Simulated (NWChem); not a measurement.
|  | SMILES | formula | geometry optimised at |
|---|---|---|---|
| A | [OH][SnH3] | SnH4O | PBE0/def2-SVP |
| B | [OH][SnH2][Cl] | SnH3OCl | PBE0/def2-SVP |
| C | [F][SnH2][OH] | SnH3OF | PBE0/def2-SVP |
| D | [I][Mg][I] | MgI2 | PBE0/def2-SVP |

Rank by static isotropic polarisability, lowest first, as NWChem gives it at CAM-B3LYP/def2-SVPD; def2 core potentials past Kr. Flexible species stand in one conformer each, which need not be the lowest.

C (42.5 bohr³), A (46.3 bohr³), B (57.7 bohr³), D (97.5 bohr³)
